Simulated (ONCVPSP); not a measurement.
# Plane-wave convergence, ONCV potential for tantalum

* Element: tantalum (Ta)
* Generator: ONCVPSP 4.0.1
* Type: optimised norm-conserving Vanderbilt (ONCV)
* Functional: PBE
* Relativity: scalar-relativistic
* Frozen core: [Xe] 4f14
* Valence charge: 5
* Reference configuration: 5d3 6s2
* Partial waves: 6s: rc 2.55 bohr, ncon 4, nbas 7, qcut 2.2 1/bohr, 3 projectors, debl 3.5 Ha; p scattering state at 0.31 Ha: rc 2.60 bohr, ncon 5, nbas 8, qcut 2.8 1/bohr, 3 projectors, debl 2.7 Ha; 5d: rc 2.60 bohr, ncon 4, nbas 8, qcut 7.2 1/bohr, 1 projector
* Local potential: polynomial inside 2.25 bohr (lpopt 5, dvloc0 3 Ha)
* Core correction: Teter function, fcfact 3.25, rcfact 1.45

In the p channel the program set the typed energies aside and used 0.050, 2.750, 5.450 Ha.

Q: For each optimised wave give the share of its norm inside rc, the residual kinetic energy above qcut (Ha) and the cutoffs (Ha) for errors of 10, 1, 0.1 and 0.01 mHa per electron.

A:

| wave | norm inside rc | residual KE | 10 mHa | 1 mHa | 0.1 mHa | 0.01 mHa |
| --- | --- | --- | --- | --- | --- | --- |
| 6s | 0.281 | 3.3e-03 | 1.8 | 4.2 | 12.8 | 16.3 |
| s projector 2 | 0.127 | 4.3e-01 | 9.7 | 20.6 | 24.4 | 26.8 |
| s projector 3 | 0.122 | 1.3e+00 | 30.5 | 36.9 | 46.4 | 63.5 |
| p projector 1 | 0.188 | 2.2e-02 | 10.6 | 25.6 | 29.7 | 34.6 |
| p projector 2 | 0.171 | 5.8e-01 | 34.3 | 39.5 | 44.0 | 54.1 |
| p projector 3 | 0.126 | 5.3e-01 | 29.4 | 48.4 | 53.7 | 66.2 |
| 5d | 0.705 | 1.7e-09 | 9.7 | 13.1 | 16.0 | 18.6 |

The occupied waves need 13 Ha and 16 Ha for 1 and 0.1 mHa. The cutoffs count occupied waves only; projector 3 of the p channel, the hardest unoccupied one, needs 48 Ha at the loose tolerance. Note: ghosts flagged at negative energy: p at -33.0 eV; GHOST(+) flagged for s at 209.1 eV, p at 387.6 eV. A true bound ghost makes a file unfit for plane-wave use. Its largest configuration-test error is -313 meV.

Time and hardware: the ONCVPSP run behind this took 5.4 s on one thread (processor not recorded).
